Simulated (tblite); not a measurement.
A tight-binding relaxation on `O=[N+]([O-])c1cccc(Br)c1`.

Computed with GFN2-xTB geometry optimisation, gas phase (tblite 0.8.0). Start geometry: from a force field or distance geometry. The input is one job of a driver script: a line of settings, then coordinates in Å.

Command:
```bash
OMP_NUM_THREADS=1 python probes_run.py task.json out
```

Input:
```
{"job": {"kind": "relax", "xc": "GFN2-xTB", "basis": "xTB"}, "charge": 0, "multiplicity": 1}
O      3.034700     0.902300    -0.138200
N      2.363500    -0.131400    -0.008900
O      2.869100    -1.268000     0.146500
C      0.904000    -0.017000    -0.012900
C      0.305000     1.232300    -0.155300
C     -1.090900     1.337200    -0.169900
C     -1.871300     0.197100    -0.018800
C     -1.259500    -1.049100     0.146100
Br    -2.337100    -2.597900     0.348200
C      0.118300    -1.177500     0.153400
H      0.902300     2.133100    -0.284200
H     -1.563000     2.306800    -0.287800
H     -2.961200     0.286900    -0.010000
H      0.585500    -2.155500     0.269500
```

Output:
```
step      E/eV     max force
  0    -813.91846    2.685
  1    -814.01606    1.137
  2    -814.03214    0.554
  3    -814.04448    0.464
  4    -814.05204    0.309
  5    -814.05608    0.164
  6    -814.05889    0.143
  7    -814.06039    0.160
  8    -814.06175    0.108
  9    -814.06252    0.070
 10    -814.06282    0.043
 11    -814.06292    0.026
 12    -814.06297    0.014
 13    -814.06299    0.010
 14    -814.06300    0.006
```

«max force» is the largest atomic force in eV/Å.

Problem. From which step on does the largest force stay under 0.1 eV/Å, and how much energy is left to gain from there?

Solution. From step 9 (0.070 eV/Å), 0.5 meV above the end.

Summary of the converged run: energy lowered by 3.3 kcal/mol over 14 steps; largest atomic force 0.006 eV/Å at the end.

Problem. Give the final coordinates.

Solution. 0.034 Å rms from the input after alignment:
```
atom  x, y, z in Å
O1     2.9739    0.8864   -0.1388
N2     2.3353   -0.1324   -0.0013
O3     2.8074   -1.2373    0.1397
C4     0.8914   -0.0179   -0.0063
C5     0.3060    1.2317   -0.1630
C6    -1.0740    1.3305   -0.1651
C7    -1.8573    0.1981   -0.0128
C8    -1.2506   -1.0413    0.1417
Br9   -2.3277   -2.5924    0.3490
C10    0.1267   -1.1663    0.1470
H11    0.9358    2.0998   -0.2797
H12   -1.5449    2.2932   -0.2860
H13   -2.9337    0.2714   -0.0127
H14    0.6109   -2.1239    0.2663
```

Run on one thread, x86-64 server (shared host).
Labels such as C1 count atoms from 1, the log's own numbers from 0.
